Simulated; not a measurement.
**Reading a saddle point**

A first-order saddle point of CH₄BFS, singlet, PBE0-D4/def2-TZVP, with one imaginary mode of 642i cm⁻¹:

```
atom    x (Å)    y (Å)    z (Å)
  B1   0.3060  -0.2776  -0.3378
  F2  -1.0525  -0.1269  -1.3597
  S3   1.3287  -1.1576  -1.3541
  H4  -0.3470  -0.6744  -1.9211
  C5   0.0038   0.4246   0.9932
  H6  -0.2194   1.4832   0.8307
  H7  -0.8721  -0.0195   1.4751
  H8   0.8525   0.3478   1.6736
```

Program: an electronic-structure code. Basis: def2-TZVPP and def2-QZVPP. Cores are frozen in the correlated methods. Extrapolation: Hartree–Fock as exp(−7.88 √X), correlation as X^−2.97.

Q: Which contacts change along the imaginary mode, and what lies on either side? (A judgement: the text doesn't fix the answer.)

A: The calculation gives: The step is CH₄BFS ([CH3][B]([F])[SH]) → CH₃BS ([CH3][B][S]) + HF, with the molecules in contact on both sides. Shortening one way: F2–H4; lengthening the same way: B1–F2, S3–H4.
```csv
pair,one side (Å),saddle (Å),other side (Å)
F2–H4,2.60,1.05,0.93
B1–F2,1.33,1.71,3.07
S3–H4,1.34,1.83,2.34
```

Q: Which side is lower, and how far does the saddle lie above each? (Judge from chemistry; the value comes from the calculation.)

A: By the calculation: The side with B1–F2, S3–H4 short is lower by 35.57 kcal/mol; the saddle lies 52.46 kcal/mol above it and 16.89 kcal/mol above the other (CCSD(T) at an estimated basis limit (MP2 extrapolated from triple and quadruple zeta, plus CCSD(T) − MP2 in triple zeta); electronic energies).

T1 diagnostic: at most 0.016. The end structure is not quite a true minimum (one mode of 34i cm⁻¹).

Labels in which every atom is bracketed show which atoms are joined, not bond orders.

For scale, one of the runs: CCSD(T)/def2-TZVPP, 191 basis functions, launched by `dft run in.yaml --threads 2 --pin off --events-out ev --progress --plain --max-ram 4352MiB`. Time: 58 s of wall clock on 2 CPU threads of an Arm Neoverse V2; the host was shared. Peak host memory: 2.1 GiB.
